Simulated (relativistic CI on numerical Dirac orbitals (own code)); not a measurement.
Cf XXIX: q coefficients and field-shift factors

Calculated at this level of theory: Dirac-Coulomb-Breit CI, separate exchange-only KLI orbitals for each configuration, derivatives by finite differences, unscaled Slater integrals, QED left out (own radial code, finite nucleus).

CI space (outside the closed core [Kr] 4d10 4f14 5s2): 5p⁶5d², 5p⁶5d5f, 5p⁵5d³, 5p⁶5f², 5p⁶5d6s, 5p⁶5d6p, 5p⁶5f6s. Double excitations out of closed p, d and f shells are left out; levels of such configurations are missing from the list, as are those of other unlisted configurations, and high levels can miss mixing partners.

With x = (α/α₀)² − 1 an excitation energy changes as ω = ω₀ + qx; K = 2q/ω₀ is the relative enhancement. Terms are leading LS components, so labels can repeat. The field-shift factor is F = δν/δ⟨r²⟩ for the transition from the lowest level.

Lowest level 5p⁶5d² ³F2.

| Level | ω₀ (cm⁻¹) | q (cm⁻¹) | K | F (GHz/fm²) |
| --- | --- | --- | --- | --- |
| 5p⁶5d² ³P0 | 44592 | 3970 | 0.178 | 1.89 |
| 5p⁶5d² ³F3 | 129982 | 138200 | 2.13 | 20.1 |
| 5p⁶5d² ³P2 | 150775 | 137500 | 1.82 | 21.3 |
| 5p⁶5d² ³P1 | 157886 | 138500 | 1.75 | 21.2 |
| 5p⁶5d² ¹G4 | 159980 | 140700 | 1.76 | 21.5 |
| 5p⁶5d² ³F4 | 277945 | 274700 | 1.98 | 41 |
| 5p⁶5d² ¹D2 | 292418 | 277000 | 1.89 | 42.6 |
| 5p⁶5d² ¹S0 | 339867 | 273500 | 1.61 | 43.3 |
| 5p⁵5d³ ³D°2 | 948581 | 59050 | 0.124 | 60.7 |
| 5p⁵5d³ ⁵D°1 | 958051 | 66600 | 0.139 | 61.3 |
| 5p⁵5d³ ⁵D°0 | 967067 | 60640 | 0.125 | 61.4 |
| 5p⁵5d³ ³F°3 | 978037 | 58550 | 0.12 | 61.4 |
| 5p⁵5d³ ⁵F°3 | 1055987 | 191600 | 0.363 | 80.4 |
| 5p⁵5d³ ⁵S°2 | 1068144 | 195800 | 0.367 | 80.2 |
| 5p⁵5d³ ⁵G°4 | 1071431 | 195400 | 0.365 | 81.5 |
| 5p⁵5d³ ³F°2 | 1080597 | 197400 | 0.365 | 80.2 |
| 5p⁵5d³ ⁵D°1 | 1085265 | 195400 | 0.36 | 78.2 |
| 5p⁵5d³ ³G°5 | 1092391 | 196700 | 0.36 | 82.4 |
| 5p⁵5d³ ³G°3 | 1092856 | 195900 | 0.359 | 81 |
| 5p⁵5d³ ³P°0 | 1093752 | 189000 | 0.346 | 79.7 |
| 5p⁵5d³ ³F°4 | 1094199 | 194100 | 0.355 | 81.4 |
| 5p⁵5d³ ³H°6 | 1099693 | 191300 | 0.348 | 82.4 |
| 5p⁵5d³ ³G°4 | 1113820 | 195000 | 0.35 | 82.3 |

At this charge energies of transitions that change n are usually good to better than 1 %, and those within a shell (Δn = 0) to a few per cent. Terms inside the open d or f shell come out 10 to 20 % too wide with unscaled integrals.
